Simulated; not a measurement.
The numbers below are computed, except where a source is named.
Ionisation of neutral mendelevium, [Rn] 5f13 7s2, to [Rn] 5f13 7s1 as the strength of local exchange is varied. Code: a radial shooting solver on a logarithmic mesh with Libxc functionals. Model: scalar-relativistic Kohn-Sham, Slater X-alpha exchange (alpha = 2/3 is LDA exchange), no correlation, spin-polarised, spherical densities, point nucleus; open shells are filled with parallel spins first (spin-orbit coupling, left out, can overturn this in heavy ions).

alpha  E(Md) (hartree)  exchange (hartree)  IE (eV)  -e of the level emptied (eV)  <r> of it (bohr)
0.605      -35576.0532           -483.4225    5.504                    3.119 (7s)             3.939
0.667      -35626.1304           -533.7718    5.787                    3.408 (7s)             3.868
0.675      -35632.5975           -540.2793    5.825                    3.446 (7s)             3.859
0.916      -35828.0100           -737.4754    7.016                    4.689 (7s)             3.608
0.941      -35848.3463           -758.0594    7.147                    4.827 (7s)             3.584
1.038      -35927.3675           -838.1525    7.666                    5.380 (7s)             3.495

NIST Atomic Spectra Database: 6.6 +/- 0.07 eV (semi-empirical). The Delta-SCF value meets it near alpha = 0.83. Open shells are spherical and high-spin; term and fine-structure splittings are not resolved. Spin-orbit splitting is averaged out at the scalar-relativistic level.

Time and hardware: 12 timed runs behind this took 0.38 to 0.46 s of wall time each (median 0.41 s), on one thread (processor not recorded).
